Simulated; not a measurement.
A nudged elastic band was laid between two geometries of ClGaH3N + H4Si (11 atoms, charge 0, multiplicity 1).

The calculation used an electronic-structure code, RKS PBE-D4/def2-mTZVP.

```json
{
 "movable images": "9",
 "climbing image": "yes",
 "spring": "5.0 eV/Å²",
 "optimiser": "quadratic models (default)",
 "start path": "through a guess of the saddle point",
 "force threshold": "0.03 eV/Å",
 "iteration limit": "60",
 "end points": "relaxed"
}
```

First end point:

```xyz
11
Properties=species:S:1:pos:R:3
Ga 0.021 -0.448 -0.063
Cl 0.112 -1.502 1.843
N 1.633 -0.377 -0.913
H 2.497 -0.606 -0.428
H 1.797 0.187 -1.744
H -1.353 -0.027 -0.670
Si 0.095 3.133 1.251
H 0.812 3.570 2.486
H 0.838 3.582 0.034
H -1.296 3.678 1.232
H 0.024 1.633 1.237
```

Last end point:

```xyz
11
Properties=species:S:1:pos:R:3
Ga -0.034 0.565 -0.316
Cl 0.517 -0.465 2.685
N 1.451 0.059 -1.272
H 1.560 -0.861 -1.695
H 2.335 0.562 -1.243
H -1.281 -0.392 -0.402
Si 0.079 2.764 0.678
H -0.222 2.693 2.159
H 1.445 3.379 0.566
H -0.908 3.741 0.108
H 0.237 0.777 2.997
```

Q: What changes between the two ends?

A: Bonds broken: Ga1–Cl2, Si7–H11. Bonds formed: Ga1–Si7, Cl2–H11. ClGaH3N + H4Si becomes ClH + GaH6NSi.

Q: What energy profile does the band end with?

A: It converged. The highest image is number 6 of 0 to 10, 1.50 eV above the first end and 0.47 eV above the last; the last end lies 1.02 eV above the first. The profile has 2 maxima (images 2, 6) with wells between them (image 5): this band takes more than one step, which may be the mechanism or a detour left from its start path. A structure lower than the first end lies on the path between it and the top, so the climb from that side starts below the end, which may itself be a saddle point or a shallow side well. Neighbouring images differ by up to 1.5 eV, so the band resolves the path poorly. A vibrational analysis at the climbing image gives one clearly imaginary mode, 615i cm⁻¹: a first-order saddle point. The orbitals stay closed-shell, which can raise the energy where a bond breaks towards radicals; this wasn't checked here.

| image | path coordinate (Å) | energy (eV) | Ga1–Cl2 (Å) | Si7–H11 (Å) | Ga1–Si7 (Å) |
| --- | --- | --- | --- | --- | --- |
| 0 | 0.00 | 0.00 | 2.18 | 1.50 | 3.82 |
| 1 | 1.97 | 0.00 | 2.18 | 1.50 | 3.77 |
| 2 | 3.93 | 0.28 | 2.20 | 1.52 | 3.46 |
| 3 | 5.89 | -0.01 | 2.18 | 1.50 | 3.81 |
| 4 | 7.86 | -0.01 | 2.18 | 1.50 | 3.73 |
| 5 | 9.82 | -0.03 | 2.18 | 1.51 | 3.51 |
| 6 | 11.78 | 1.50 | 2.59 | 1.93 | 2.58 |
| 7 | 13.05 | 1.09 | 3.08 | 2.79 | 2.42 |
| 8 | 14.33 | 1.03 | 3.18 | 3.24 | 2.41 |
| 9 | 15.60 | 1.03 | 3.20 | 3.07 | 2.42 |
| 10 | 16.87 | 1.02 | 3.22 | 3.06 | 2.42 |

Q: What is the geometry of the highest image?

A: 
```xyz
11
Properties=species:S:1:pos:R:3
Ga 0.085 0.356 -0.168
Cl -0.169 -0.495 2.262
N 1.813 0.114 -0.773
H 1.986 -0.743 -1.303
H 2.559 0.229 -0.085
H -1.251 -0.024 -0.879
Si 0.054 2.722 0.869
H 1.344 3.156 1.489
H -0.071 3.369 -0.482
H -1.097 3.182 1.707
H -0.074 0.956 1.630
```

The band took 31 iterations and about 20 core-minutes.

Run time: 5.3 min on 4 threads of Arm Neoverse V2, with other jobs on the host, peak memory 0.19 GiB.
